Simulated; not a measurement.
Reactions of CH6GaNO, SMILES `N[CH2][GaH][OH]`.

Gas-phase electronic energies from the program, PBE0-D4/def2-TZVP geometries. CCSD(T)/CBS adds triple-zeta CCSD(T) − MP2 to the extrapolated MP2 energy (def2 sets, frozen cores). This one scheme is used for every species. DFT in def2-TZVPP. For Ga, Ge outer-core shells are correlated without core-valence functions, which leaves a few kJ/mol of doubt a bond. Scalar relativity is left out up to krypton. Each species was taken in one conformer, which may not be the lowest.

| reaction | PBE0-D4 (kJ/mol) | HF/CBS(def2) (kJ/mol) | CCSD(T)/CBS(def2) (kJ/mol) |
| --- | --- | --- | --- |
| `N[CH2][GaH][OH]` + `[BH2][Zn][SiH3]` → `[BH2][GaH][OH]` + `N[CH2][Zn][SiH3]` | 3 | 10 | 4 |
| `N[CH2][GaH][OH]` → `[CH3][Ga]([NH2])[OH]` | -142 | -154 | -157 |
| `N[CH2][GaH][OH]` + H₂ → `[OH][GaH2]` + CH₃NH₂ | -48 | -82 | -44 |
| `N[CH2][GaH][OH]` + HCl → `[OH][GaH][Cl]` + CH₃NH₂ | -156 | -188 | -154 |
| `N[CH2][GaH][OH]` + `OC[SiH2]O` → `O[SiH2][GaH][OH]` + `NCCO` | -44 | -42 | -38 |
| `N[CH2][GaH][OH]` + `CB(N)Cl` → `[NH2][GaH][OH]` + `CB(Cl)CN` | 56 | 46 | 50 |
| `N[CH2][GaH][OH]` + CH₃OH → `COCN` + `[OH][GaH2]` | 10 | -6 | 16 |
| `N[CH2][GaH][OH]` + `[SiH3]C[CH2][GeH3]` → `[OH][GaH][CH2][SiH3]` + `NC[CH2][GeH3]` | -47 | -55 | -52 |
| `N[CH2][GaH][OH]` + `BNC` → `CNBCN` + `[OH][GaH2]` | -19 | -28 | -14 |
| `N[CH2][GaH][OH]` + NH₃ → `[NH2][GaH][OH]` + CH₃NH₂ | -66 | -91 | -72 |

Largest T1 diagnostic: 0.015, for `[OH][GaH2]`.

Wall-clock times of runs on species here: PBE0-D4/def2-TZVP vibrational analysis (17 runs), 0.15 s to 4.9 min each. They ran on 2 to 4 threads of various AMD EPYC, Arm Neoverse and Intel Xeon processors (where recorded), plus one NVIDIA H100 GPU for one of the runs. Some shared hosts and GPUs; development build.
